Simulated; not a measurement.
`OB(O)CF` + `N=COCN` → `NCB(O)O` + `N=COCF`  (formal exchange of groups at a B–C bond)

Program: an electronic-structure code. Geometries: PBE0-D4/def2-TZVP. ΔE: electronic, gas phase. CCSD(T)/CBS is the MP2 limit (def2-TZVPP, def2-QZVPP) plus CCSD(T) − MP2 in def2-TZVPP, frozen cores. DFT in def2-TZVPP. One conformer a species, not always the lowest.

Question: Is it downhill or uphill in electronic energy at CCSD(T)/CBS, and by how much? (Best estimate.)

Answer: the program gave: Downhill: ΔE = -31.6 kJ/mol.

Question: What do these levels give: PBE-D4, r2SCAN-D4, B2PLYP, HF/def2-TZVPP, SCS-MP2/def2-TZVPP, CCSD/def2-TZVPP? (Estimate.)

Answer: Computed: PBE-D4 -29.8, r2SCAN-D4 -31.2, B2PLYP -28.8, HF/def2-TZVPP -27.5, SCS-MP2/def2-TZVPP -33.1, CCSD/def2-TZVPP -33.7 kJ/mol.

Largest T1 diagnostic among the species: 0.013.

In def2-TZVPP, CCSD(T) changes the Hartree–Fock value by −7.0 kJ/mol (the triples alone add −0.8 kJ/mol) and MP2 changes it by −7.1 kJ/mol.

Wall-clock times of runs on species here: PBE0-D4/def2-TZVP vibrational analysis (2 runs), 2.2 to 2.3 min each. They ran on 2 threads of Arm Neoverse V1. Shared hosts; development build.
